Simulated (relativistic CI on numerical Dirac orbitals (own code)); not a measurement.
Electric-dipole lines of Og⁸³⁺

Method of calculation: Dirac-Coulomb-Breit CI, orbitals from a KLI potential per configuration, a model potential for QED, unscaled Slater integrals (own radial code, finite nucleus).

CI space (outside the closed core [Ar] 3d10): 4s²4p⁵, 4s²4p⁴4d, 4s4p⁶, 4s²4p⁴4f, 4s4p⁵4d, 4s4p⁵4f, 4s²4p³4d4f, 4s4p⁴4d², 4p⁶4d, 4s²4p⁴5s, 4p⁵4d², 4p⁴4d³, 4p⁴4d²4f, 4p⁴4d²5s. Double excitations out of closed p, d and f shells are left out; levels of such configurations are missing from the list, as are those of other unlisted configurations, and high levels can miss mixing partners.

```tsv
λ vac (nm)	Lower	Upper	A (s⁻¹)	log gf	S velocity/length
0.57176	4s²4p⁵ ²P°3/2 [1]	4s²4p⁴5s ²S1/2 [137]	6.00e+13	-0.23	0.95
0.57560	4s²4p⁵ ²P°3/2 [1]	4s²4p⁴5s ²P3/2 [132]	1.16e+14	0.36	0.97
0.57730	4s²4p⁵ ²P°3/2 [1]	4s²4p⁴5s ⁴P5/2 [131]	1.91e+13	-0.24	0.97
0.75038	4s²4p⁵ ²P°3/2 [1]	4s²4p⁴4d ²P1/2 [107]	1.33e+14	0.35	0.95
0.75121	4s²4p⁵ ²P°3/2 [1]	4s²4p⁴4d ²P3/2 [106]	8.28e+13	0.45	0.93
0.75240	4s²4p⁵ ²P°3/2 [1]	4s²4p⁴4d ²D5/2 [105]	8.24e+13	0.62	0.95
0.78500	4s²4p⁴4d ²F7/2 [7]	4s4p⁵4d ²D°5/2 [128]	1.93e+13	0.03	1.02
0.78868	4s²4p⁴4d ²D3/2 [2]	4s4p⁵4d ²P°1/2 [120]	4.98e+13	-0.03	1.03
0.78927	4s²4p⁴4d ²F7/2 [7]	4s4p⁵4d ²F°7/2 [127]	2.12e+13	0.20	1.05
0.79019	4s²4p⁴4d ⁴F9/2 [8]	4s4p⁵4d ²F°7/2 [127]	5.50e+13	0.61	1.03
0.79038	4s²4p⁴4d ⁴D5/2 [3]	4s4p⁵4d ²D°3/2 [122]	5.24e+13	0.29	1.04
0.79244	4s²4p⁴4d ²F7/2 [5]	4s4p⁵4d ²F°5/2 [121]	7.13e+13	0.60	1.04
0.79261	4s²4p⁴4d ⁴P1/2 [4]	4s4p⁵4d ²P°1/2 [120]	4.76e+13	-0.05	1.04
0.79834	4s²4p⁴4d ²D5/2 [12]	4s4p⁵4d ²P°3/2 [130]	6.89e+13	0.42	1.04
0.79897	4s²4p⁴4d ²D5/2 [10]	4s4p⁵4d ²D°5/2 [128]	5.97e+13	0.54	1.06
0.80056	4s²4p⁴4d ²D3/2 [6]	4s4p⁵4d ²D°3/2 [122]	4.46e+13	0.23	1.06
0.80119	4s²4p⁴4d ²F7/2 [7]	4s4p⁵4d ⁴D°7/2 [125]	1.75e+13	0.13	1.05
0.80145	4s²4p⁴4d ²P1/2 [9]	4s4p⁵4d ²D°3/2 [126]	3.79e+13	0.16	1.04
0.80186	4s²4p⁴4d ²D3/2 [6]	4s4p⁵4d ²F°5/2 [121]	2.81e+13	0.21	1.05
0.80213	4s²4p⁴4d ⁴F9/2 [8]	4s4p⁵4d ⁴D°7/2 [125]	1.65e+13	0.10	1.04
0.80231	4s²4p⁴4d ²D3/2 [2]	4s4p⁵4d ⁴D°5/2 [116]	1.37e+13	-0.10	1.04
0.80344	4s²4p⁴4d ²F7/2 [7]	4s4p⁵4d ²D°5/2 [124]	4.17e+13	0.38	1.05
0.80507	4s²4p⁴4d ²D3/2 [2]	4s4p⁵4d ⁴P°3/2 [115]	1.88e+13	-0.14	1.04
0.80603	4s²4p⁴4d ²F7/2 [5]	4s4p⁵4d ²F°7/2 [117]	4.03e+13	0.50	1.06
0.80614	4s²4p⁴4d ⁴D5/2 [3]	4s4p⁵4d ⁴D°5/2 [116]	3.40e+13	0.30	1.05
0.80896	4s²4p⁵ ²P°3/2 [1]	4s4p⁶ ²S1/2 [84]	5.07e+13	0.00	1.04
0.81164	4s²4p⁴4d ⁴F9/2 [8]	4s4p⁵4d ⁴F°9/2 [123]	3.75e+13	0.57	1.07
0.81336	4s²4p⁴4d ²D5/2 [12]	4s4p⁵4d ²F°7/2 [127]	2.25e+13	0.25	1.08
2.1003	4s²4p⁴4d ²D3/2 [6]	4s²4p⁴4f ²F°5/2 [18]	2.35e+12	-0.03	1.14
2.1033	4s²4p⁴4d ⁴D5/2 [3]	4s²4p⁴4f ²G°7/2 [15]	1.91e+12	0.01	1.16
2.1064	4s²4p⁴4d ²F7/2 [5]	4s²4p⁴4f ²G°9/2 [17]	2.56e+12	0.23	1.18
2.1409	4s²4p⁴4f ²F°7/2 [22]	4s²4p³4d4f ²G9/2 [96]	3.93e+12	0.43	0.80
2.1421	4s²4p⁵ ²P°3/2 [1]	4s²4p⁴4d ²D5/2 [12]	7.04e+12	0.46	0.87
2.1467	4s²4p⁴4f ²G°9/2 [17]	4s²4p³4d4f ²H11/2 [72]	5.82e+12	0.68	0.83
2.1487	4s²4p⁴4f ²F°5/2 [13]	4s²4p³4d4f ²F5/2 [69]	3.34e+12	0.14	0.81
2.1511	4s²4p⁴4f ²G°9/2 [19]	4s²4p³4d4f ⁴G11/2 [90]	2.71e+12	0.35	0.84
2.1635	4s²4p⁴4f ²G°7/2 [15]	4s²4p³4d4f ²G9/2 [70]	4.94e+12	0.54	0.84
2.1685	4s²4p⁵ ²P°3/2 [1]	4s²4p⁴4d ²P3/2 [11]	5.03e+12	0.15	0.79
2.1695	4s²4p⁴4f ⁴G°11/2 [20]	4s²4p³4d4f ⁴H13/2 [89]	4.77e+12	0.67	0.84
2.1781	4s²4p⁴4f ²G°7/2 [15]	4s²4p³4d4f ²G7/2 [68]	2.69e+12	0.19	0.82
2.1850	4s²4p⁴4f ²F°5/2 [18]	4s²4p³4d4f ²G7/2 [75]	3.62e+12	0.32	0.84
2.2313	4s²4p⁴4f ²F°7/2 [24]	4s²4p³4d4f ²G9/2 [94]	3.30e+12	0.39	0.88
2.2482	4s²4p⁴4f ²G°9/2 [19]	4s²4p³4d4f ⁴G11/2 [81]	2.12e+12	0.28	0.88
2.7783	4s²4p⁴4d ²F7/2 [7]	4s²4p⁴4f ²G°9/2 [19]	1.05e+12	0.09	1.18
2.7817	4s²4p⁴4d ⁴F9/2 [8]	4s²4p⁴4f ⁴G°11/2 [20]	1.22e+12	0.23	1.21
```

Terms are leading LS components. Brackets give the number of a level in order of energy, since labels repeat. The list gives strong lines, with weight on those to low levels, among the lowest 200 of 2349 levels, so that lines to higher ones, which can be the strongest, are missing. Levels whose partners in the same complex of configurations lie outside the list can be far off, and so can their lines. Rates are taken at the computed energies, electric ones in the length gauge. A velocity-to-length ratio far from 1 marks an uncertain rate.

At this charge energies of transitions that change n are usually good to better than 1 %, and those within a shell (Δn = 0) to a few per cent.

LS names give the leading component of a level, which can be under half, so a name can repeat, a term be missing and a line seem to break the LS rules.

Cost: the calculation behind this needed 2.6 s on one thread of Intel Xeon Platinum 8488C (Sapphire Rapids). The host was shared, so the time is rough.
